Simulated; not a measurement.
`[CH3][GeH2][B](O)O` and `O=CB(O)O` differ in one atom or group.

PBE0-D4/def2-TZVP geometries, multiplicity 1. Each molecule was computed in one conformer, which needn't be the lowest.

Scalar relativity is left out up to krypton.

| property | `[CH3][GeH2][B](O)O` |
| --- | --- |
| HOMO energy (B3LYP/def2-TZVPP) / eV | -7.55 |
| HOMO energy (PBE/def2-TZVPP) / eV | -6.46 |
| size of the dipole moment (PBE/def2-TZVPP) / D | 1.66 |
| LUMO energy (B3LYP/def2-TZVPP) / eV | -0.42 |
| HOMO energy (PBE0/def2-TZVPP) / eV | -7.74 |
| LUMO energy (PBE0/def2-TZVPP) / eV | -0.18 |

(1) What does the change do to each property? (Estimate.)

Results:

(1) The program gave:
```tsv
property	`O=CB(O)O`	shift
HOMO energy (B3LYP/def2-TZVPP) / eV	-7.24	0.31
HOMO energy (PBE/def2-TZVPP) / eV	-5.84	0.62
size of the dipole moment (PBE/def2-TZVPP) / D	1.62	-0.04
LUMO energy (B3LYP/def2-TZVPP) / eV	-2.25	-1.83
HOMO energy (PBE0/def2-TZVPP) / eV	-7.46	0.28
LUMO energy (PBE0/def2-TZVPP) / eV	-1.99	-1.81
```

With PBE0 the HOMO rises by 0.28 eV and the LUMO falls by 1.81 eV, so the gap narrows by about 2.09 eV. PBE moves the HOMO by 0.62 eV and ωB97M-V by 0.06 eV. Dipoles are sizes alone; their direction can turn.

B3LYP here is the variant with VWN-RPA as its local correlation; programs differ in this.

Positive LUMOs are unbound, so they and the gaps depend on the basis.

Wall-clock times of runs on species here (8 to 12 atoms): PBE0-D4/def2-TZVPP single point (2 runs), 1.8 to 3.5 s each; B97M-V/def2-TZVPP single point (2 runs), 4.3 to 10 s each; PBE0-D4/def2-TZVP relaxation (2 runs), 15 to 34 s each; PBE0-D4/def2-TZVP vibrational analysis (2 runs), 63 s to 3.3 min each. They ran on 2 to 4 threads of Arm Neoverse V2 or Intel Xeon 6975P-C. The hosts were shared, and the program was a development build.
